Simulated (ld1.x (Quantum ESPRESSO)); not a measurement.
## PBE RRKJ dataset for I (Z = 53), scalar-relativistic all-electron reference.

I (Z = 53), norm-conserving RRKJ (Kleinman–Bylander form), made with ld1.x (Quantum ESPRESSO) 7.5 (PBE, scalar-relativistic). Core [Kr] 4d10, reference 5s1 5p6. Waves: 5s (bound): rc 1.75 bohr; 5p (bound): rc 1.95 bohr. Local part: all-electron potential smoothed inside 1.35 bohr (lloc = -1). Core correction: none. rho0 = 0.02.

All-electron outer shells of the reference configuration (PBE, scalar-relativistic, ld1.x):

| shell | level (eV) | outermost node (bohr) | outermost maximum (bohr) |
| --- | --- | --- | --- |
| 4p | -128.93 | 0.37 | 0.72 |
| 4d | -51.59 | 0.35 | 0.78 |
| 5s | -18.13 | 0.88 | 1.70 |
| 5p | -7.62 | 0.96 | 2.02 |

(1) Does the generator finish with these settings?

Answers

(1) No. ld1.x (Quantum ESPRESSO) 7.5 stopped with "compute_phi: phi has nodes before r_c": the RRKJ expansion in Bessel functions gave a pseudo-wave with a node inside its radius. Before that it printed "This function has    1 nodes for 0 < r <    1.973".

Cost: the calculation behind this lasted 0.69 s of wall time on one thread (processor not recorded).
